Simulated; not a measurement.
Reactions of FH$_{5}$O$_{3}$Si$_{2}$ (`O[SiH](O)O[SiH2]F`).

Calculated with an electronic-structure code (gas phase, PBE0-D4/def2-TZVP geometries, no zero-point term in ΔE). CBS: MP2 limit from def2 TZ/QZ plus the TZ coupled-cluster correction, frozen cores. This one scheme is used for every species. Functionals use def2-TZVPP. For Ge outer-core shells are correlated without core-valence functions, which leaves a few kJ/mol of doubt a bond. Scalar relativity is left out up to krypton. Each species was taken in one conformer, which may not be the lowest.

| reaction | PBE-D4 (kJ/mol) | CCSD(T)/CBS(def2) (kJ/mol) |
| --- | --- | --- |
| `O[SiH](O)O[SiH2]F` + `C#CO` → `C#CO[SiH2]F` + `O[SiH](O)O` | 21 | 23 |
| `O[SiH](O)O[SiH2]F` + `OBS` → `F[SiH2]OBS` + `O[SiH](O)O` | 19 | 20 |
| `O[SiH](O)O[SiH2]F` + `BBC` → `BB(C)[SiH2]F` + `O[SiH](O)O` | 107 | 139 |
| `O[SiH](O)O[SiH2]F` + `N[SiH2]S` → `N[SiH2]S[SiH2]F` + `O[SiH](O)O` | 34 | 52 |
| `O[SiH](O)O[SiH2]F` + `CO[SiH2]N` → `CO[SiH2]N[SiH2]F` + `O[SiH](O)O` | 45 | 51 |
| `O[SiH](O)O[SiH2]F` + `CBO` → `CBO[SiH2]F` + `O[SiH](O)O` | 24 | 24 |
| `O[SiH](O)O[SiH2]F` + `[SiH3]S` → `O[SiH](O)S[SiH3]` + `O[SiH2]F` | 44 | 62 |
| `O[SiH](O)O[SiH2]F` + `CCC(C)=O` → `CC[SiH](O)O` + `CC(=O)O[SiH2]F` | 89 | 113 |
| `O[SiH](O)O[SiH2]F` + `C[SiH](O)O` → `C[SiH](O)O[SiH](O)O` + `O[SiH2]F` | -9 | -7 |
| `O[SiH](O)O[SiH2]F` + `[NH2][GeH2][OH]` → `[OH][GeH2][NH][SiH](O)O` + `O[SiH2]F` | 26 | 35 |

Largest T1 diagnostic: 0.014, for `CC(=O)O[SiH2]F`.

Wall times of runs on species here (5 to 15 atoms): PBE-D4/def2-TZVPP single point (24 runs), 0.5 to 15 s each on 2 to 4 threads, plus one NVIDIA H100 GPU for 3 of the runs; PBE0-D4/def2-TZVP vibrational analysis (16 runs), 10 s to 4.9 min each on 2 to 4 threads. They ran on various AMD EPYC, Arm Neoverse and Intel Xeon processors (where recorded). Some hosts and some GPUs were shared, so the times are rough. The program was a development build.
